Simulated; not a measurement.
Input (SVWN5/def2-TZVP):

Input:
```yaml
crystal:
  periodic: [false, false, false]
  atoms:
    - {symbol: F, position_ang: [1.35220294, 0.02690012, -0.15770586]}
    - {symbol: S, position_ang: [-0.03514699, -0.03522348, 0.44455899]}
    - {symbol: F, position_ang: [-0.65725713, 1.17090359, -0.22593232]}
    - {symbol: F, position_ang: [-0.63246229, -1.13518419, -0.40668892]}
basis:
  gaussian:
    orbitals: def2-TZVP
hamiltonian:
  xc: {name: SVWN5}
total_charge: 1
relax: {f_tol: 0.003, max_steps: 100}
```

Output:

```
WARN dft: RAYON_NUM_THREADS=1 ignored (pool sized by the plan → 1); use --threads N
Functional definition: SVWN5
integrals: 0.04 GiB planned
729 factors; their error is unknown
mean field: 0.32 GiB planned
mean field evaluation 1: about -18880.8980 eV, gradient 9.3e1 eV
mean field evaluation 2: about -18818.3024 eV, gradient 2.3e2 eV
mean field evaluation 4: about -18891.8783 eV, gradient 6.6e0 eV
mean field evaluation 8: about -18891.9459 eV, gradient 1.2e-1 eV
mean field evaluation 16: about -18891.9381 eV, gradient 3.3e-5 eV
mean field -18891.93812382 eV, -694.2659206346 hartree, gradient 3.2e-5 eV, S^2 0.000000; 0 other end points of the search recorded, 0 dependent functions left out
the calculation of the forces begins
reference -18891.93814160 eV, -694.2659212882 hartree; 21, 21 occupied and 109, 109 virtual orbitals, 729 factors
relax step   1: F+E_penalty+E_count = -18891.93812382 eV  Δ(F+E_penalty+E_count) = +0.000e0 eV  max|allowed force component| = 1.365e-1 eV/Å  Δτ_max = 0.0000 Å  (27 SCF iters, accepted)
these checks for a lower state are left out or cut short: starts, cluster_reference, orbital_swaps, neighbouring_geometries, increment
integrals: 0.04 GiB planned
729 factors; their error is unknown
mean field: 0.32 GiB planned
mean field -18891.93858316 eV, -694.2659375152 hartree, gradient 1.4e-5 eV, S^2 0.000000; 0 other end points of the search recorded, 0 dependent functions left out
the calculation of the forces begins
reference -18891.93860094 eV, -694.2659381686 hartree; 21, 21 occupied and 109, 109 virtual orbitals, 729 factors
relax step   2: F+E_penalty+E_count = -18891.93858316 eV  Δ(F+E_penalty+E_count) = -4.593e-4 eV  max|allowed force component| = 8.408e-2 eV/Å  Δτ_max = 0.0016 Å  (29 SCF iters, accepted)
these checks for a lower state are left out or cut short: starts, cluster_reference, orbital_swaps, neighbouring_geometries, increment
integrals: 0.04 GiB planned
729 factors; their error is unknown
mean field: 0.32 GiB planned
mean field evaluation 32: about -18891.9389 eV, gradient 1.5e-5 eV
mean field -18891.93885386 eV, -694.2659474634 hartree, gradient 1.5e-5 eV, S^2 0.000000; 0 other end points of the search recorded, 0 dependent functions left out
the calculation of the forces begins
reference -18891.93887164 eV, -694.2659481165 hartree; 21, 21 occupied and 109, 109 virtual orbitals, 729 factors
relax step   3: F+E_penalty+E_count = -18891.93885386 eV  Δ(F+E_penalty+E_count) = -2.707e-4 eV  max|allowed force component| = 5.049e-3 eV/Å  Δτ_max = 0.0024 Å  (28 SCF iters, accepted)
these checks for a lower state are left out or cut short: starts, cluster_reference, orbital_swaps, neighbouring_geometries, increment
integrals: 0.04 GiB planned
729 factors; their error is unknown
mean field: 0.32 GiB planned
mean field -18891.93885419 eV, -694.2659474755 hartree, gradient 2.2e-5 eV, S^2 0.000000; 0 other end points of the search recorded, 0 dependent functions left out
the calculation of the forces begins
reference -18891.93887197 eV, -694.2659481287 hartree; 21, 21 occupied and 109, 109 virtual orbitals, 729 factors
relax step   4: F+E_penalty+E_count = -18891.93885419 eV  Δ(F+E_penalty+E_count) = -3.308e-7 eV  max|allowed force component| = 1.656e-3 eV/Å  Δτ_max = 0.0001 Å  (17 SCF iters, accepted)
integrals: 0.04 GiB planned
729 factors; their error is unknown
mean field: 0.32 GiB planned
mean field -18891.93885419 eV, -694.2659474755 hartree, gradient 2.2e-5 eV, S^2 0.000000; 1 other end points of the search recorded, 0 dependent functions left out
the calculation of the forces begins
reference -18891.93887197 eV, -694.2659481287 hartree; 21, 21 occupied and 109, 109 virtual orbitals, 729 factors
Total energy: -18891.93887197 eV, -694.2659481287 hartree
Atom 0 at     1.348332     0.026902    -0.158249 Å, force    -0.000147    -0.000039     0.000546 eV/Å
Atom 1 at    -0.035201    -0.035282     0.445265 Å, force     0.000135     0.000124    -0.001656 eV/Å
Atom 2 at    -0.655258     1.167563    -0.226278 Å, force     0.000010    -0.000133     0.000546 eV/Å
Atom 3 at    -0.630536    -1.131788    -0.406505 Å, force     0.000002     0.000048     0.000564 eV/Å
Dipole moment:    -0.025337    -0.025402     0.320527 e Å
```
